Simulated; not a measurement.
Harmonic frequencies (cm⁻¹) at PBE0-D4/def2-TZVP from the program: 76, 88, 100, 136, 150, 165, 513, 515, 529, 545, 552, 621, 717, 764, 773, 788, 850, 1219, 1226, 1449, 1450, 1454, 1458, 1569, 1918, 3059, 3064, 3152, 3156, 3157, 3165, 3540, 3634.

Each molecule was computed in one conformer, which needn't be the lowest.

(1) Which molecule is it?
A. `C#[C][SnH]([C]#C)[C]#C`
B. `[CH3][SnH]([CH3])[NH2]`
C. `C=C[CH2][SnH3]`
D. `CC[NH][SnH3]`

## Answers

(1) B.

Wall times of runs on species here: PBE0-D4/def2-TZVP vibrational analysis (4 runs), 3.3 to 13 min each. They ran on 4 threads of Arm Neoverse V1 or Arm Neoverse V2 (where recorded). Some shared hosts; development build.
